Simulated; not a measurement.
Reactions of `[AlH2][CH2]OCS`.

Calculated with an electronic-structure code (gas phase, PBE0-D4/def2-TZVP geometries, no zero-point term in ΔE). CCSD(T)/CBS is the MP2 limit (def2-TZVPP, def2-QZVPP) plus CCSD(T) − MP2 in def2-TZVPP, frozen cores. This one scheme is used for every species. For Ge outer-core shells are correlated without core-valence functions, which leaves a few kJ/mol of doubt a bond. Scalar relativity is left out up to krypton. Each species was taken in one conformer, which may not be the lowest.

Task: Order these by ΔE at CCSD(T)/CBS, lowest first. (Estimate.)
A. `[AlH2][CH2]OCS` + `C=CCO` → `C=CC[O][AlH2]` + `COCS`
B. `[AlH2][CH2]OCS` + `N=CO` → `O/C=N/[CH2][AlH2]` + `OCS`
C. `[AlH2][CH2]OCS` + `NCF` → `FC[NH][AlH2]` + `COCS`
D. `[AlH2][CH2]OCS` + `[F][GeH2][SiH3]` → `[F][GeH]([AlH2])[SiH3]` + `COCS`
E. `[AlH2][CH2]OCS` + `O[SiH](O)[SiH3]` → `O[SiH]([SiH3])[O][AlH2]` + `COCS`

Result: E (-182.1 kJ/mol), A (-155.6 kJ/mol), C (-111.9 kJ/mol), D (-45.8 kJ/mol), B (-6.5 kJ/mol).

Largest T1 diagnostic: 0.014, for `N=CO`.

Wall times of runs on species here: PBE0-D4/def2-TZVP vibrational analysis (8 runs), 23 s to 3.4 min each. They ran on 2 to 4 threads of various AMD EPYC, Arm Neoverse and Intel Xeon processors, plus one NVIDIA H100 GPU for one of the runs. Shared hosts and GPUs; development build.
